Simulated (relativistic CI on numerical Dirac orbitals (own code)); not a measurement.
## Lv¹³⁺: sensitivity of the levels to the model

Base calculation: Dirac-Coulomb-Breit CI, separate exchange-only KLI orbitals for each configuration, model QED (radiative potential, 1s self-energy scaled to tabulated hydrogen-like ionisation energies up to Z = 110 and extrapolated), unscaled Slater integrals.

Configurations in the expansion (outside the closed core [Xe] 4f14 5d10 5f14 6s2): 6p6.6d3, 6p6.6d2.7s, 6p6.6d2.6f, 6p5.6d4, 6p6.6d2.7p, 6p6.6d.7s.7p, 6p6.6d.6f.7s, 6p6.6d2.6g, 6p6.6d2.5g, 6p6.6d2.7d, 6p6.6d.7s2, 6p6.6f.7s2, 6p6.7s2.7p, 6p6.6g.7s2, 6p6.5g.7s2, 6p6.6d.6f2, 6p6.6f2.7s, 6p6.6f3, 6p6.6f2.7p, 6p6.6f2.6g, 6p6.5g.6f2, 6p6.6d.5g2, 6p6.5g2.7s, 6p6.5g2.6f, 6p6.5g2.7p, 6p6.5g2.6g, 6p6.5g3, 6p6.6d.5g.7s, 6p6.5g.6f.7s, 6p6.5g.7s.7p, 6p6.5g.6g.7s, 6p6.6d.7p2, 6p6.7s.7p2, 6p6.6f.7p2, 6p6.7p3, 6p6.6g.7p2, 6p6.5g.7p2. Double excitations out of closed p, d and f shells are left out; levels of such configurations are missing from the list, as are those of other unlisted configurations, and high levels can miss mixing partners. These lack a partner that the ground configuration has and come out too high: 6p6.6d2.7d.

Variants: (1) valence Slater integrals scaled by 0.9; (2) QED terms removed; (3) only the first 3 configurations. Shifts of the energy above 6p6.6d3 4F_3/2, in cm⁻¹, for the lowest level and the first level of each name with at least 55 % of one term (blank where a level changes its place among those of its configuration and J or its character, or is not in the variant):

```tsv
Level	Base	Δ(1)	Δ(2)	Δ(3)
6p6.6d3 4F_3/2	0	0	0	0
6p6.6d3 4F_5/2	49999	+815	-100	-795
6p6.6d3 4P_1/2	62780	-390	-102	+334
6p6.6d3 4F_7/2	111312	+473	-198	-640
6p6.6d3 2P_1/2	123213	-342	-213	+447
6p6.6d3 2H_11/2	129504	-1156	-199	-49
6p6.6d3 2F_7/2	138584	-2020	-203	+981
6p6.6d3 2D_3/2	158235	-3175	-218	+3002
6p6.6d2.7s 4F_3/2	243972	+76	-1735	-1637
6p6.6d2.7s 4P_1/2	273955	-2509	-1739	-97
6p6.6d2.7s 4F_7/2	302096	+366	-1838	-1848
6p6.6d2.7s 4P_3/2	314502	-941	-1838	-1278
6p6.6d2.7s 2G_9/2	319656	-1077	-1841	-1189
6p6.6d2.7s 2G_7/2	328370	-2266	-1830	-405
```

At this charge energies of transitions that change n are usually good to better than 1 %, and those within a shell (Δn = 0) to a few per cent. Terms inside the open d or f shell come out 10 to 20 % too wide with unscaled integrals. Levels and lines within the n = 5 or 6 shells can be off by up to 10 % or somewhat more, and those that change n by about 2 %, since core polarisation is missing.

Ionisation energy from the two ground configurations alone: base 222.494 eV.

LS names give the leading component of a level, which can be under half, so a name can repeat, a term be missing and a line seem to break the LS rules.

Run times: 4 timed runs behind this took 0.66 to 9.1 s of wall time each, on one thread of Arm Neoverse N1. The hosts were shared with other jobs, which can slow a run.
